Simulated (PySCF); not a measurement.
NICS in isomers of C6H8N2OSi.

NICS = −σ at a ghost point: NICS(0) at the centroid of the ring atoms, NICS(1) 1 Å to either side along the normal of their mean plane, zz for the tensor component along that normal. Level: GIAO PBE0/pcSseg-1 (PySCF, non-relativistic, gas phase) on the PBE0-D3(BJ)/def2-SVP geometries, one conformer each. Atom numbers follow the mapped SMILES.

**Question.** Order these rings by mean NICS(1)zz, lowest (most negative) first (ppm).
A. ring N4–C5–N6–C7–C8 in `[CH:1]#[C:2][SiH2:3][n:4]1[cH:5][n:6][cH:7][c:8]1[O:9][CH3:10]`
B. ring C3–C4–N5–C9–N10 in `[CH:1]#[C:2][c:3]1[cH:4][n:5]([SiH2:6][O:7][CH3:8])[cH:9][n:10]1`
C. ring N6–C7–C8–N9–C10 in `[CH:1]#[C:2][Si@H:3]([O:4][CH3:5])[n:6]1[cH:7][cH:8][n:9][cH:10]1`
D. ring C3–C6–O7–C8–C9–Si10 in `[N:1]#[C:2][C:3]1([C:4]#[N:5])[CH2:6][O:7][CH2:8][CH2:9][SiH2:10]1`
E. ring C3–C4–C7–N8–N9 in `[CH:1]#[C:2][c:3]1[c:4]([O:5][SiH3:6])[cH:7][n:8][n:9]1[CH3:10]`

**Answer.** C (-30.4), B (-28.4), E (-26.7), A (-25.1), D (2.2).

```json
{"SMILES": "C#C[Si@H](OC)n1ccnc1", "ring": "5-membered ring with 2 N; formal bonds all aromatic", "NICS(0)": "-12.7", "NICS(1)": "-11.4", "NICS(1)zz": "-30.4", "HOMA": "0.86", "rms pucker (Å)": "0.00", "ring atoms with four or more neighbours": "0"}
{"SMILES": "C#Cc1cn([SiH2]OC)cn1", "ring": "5-membered ring with 2 N; formal bonds all aromatic", "NICS(0)": "-12.8", "NICS(1)": "-11.1", "NICS(1)zz": "-28.4", "HOMA": "0.87", "rms pucker (Å)": "0.00", "ring atoms with four or more neighbours": "0"}
{"SMILES": "C#Cc1c(O[SiH3])cnn1C", "ring": "5-membered ring with 2 N; formal bonds all aromatic", "NICS(0)": "-14.5", "NICS(1)": "-11.3", "NICS(1)zz": "-26.7", "HOMA": "0.94", "rms pucker (Å)": "0.00", "ring atoms with four or more neighbours": "0"}
{"SMILES": "C#C[SiH2]n1cncc1OC", "ring": "5-membered ring with 2 N; formal bonds all aromatic", "NICS(0)": "-11.8", "NICS(1)": "-9.8", "NICS(1)zz": "-25.1", "HOMA": "0.85", "rms pucker (Å)": "0.00", "ring atoms with four or more neighbours": "0"}
{"SMILES": "N#CC1(C#N)COCC[SiH2]1", "ring": "6-membered ring with O and Si; formal bonds all single", "NICS(0)": "-2.7", "NICS(1)": "-2.1", "NICS(1)zz": "2.2", "HOMA": "–", "rms pucker (Å)": "0.25", "ring atoms with four or more neighbours": "5"}
```

NICS(0) gives another order. The isotropic NICS(1) gives another order. Over the 4 rings with a HOMA value its correlation coefficient with NICS(1)zz is 0.20. HOMA uses Krygowski's 1993 parameters; it is left out where a ring has a four-coordinate atom, a triple bond, no multiple bond or a kind of bond without parameters. NICS(1) and NICS(1)zz are means over the two faces.

Run times: 5 timed runs behind this (PBE0/pcSseg-1 NMR shielding; inputs of 18 atoms) took 69 to 95 s of wall time each (median 82 s), on one thread of Arm Neoverse N1 or Intel Xeon at 2.7 GHz. The machines were shared, so the times are rough.
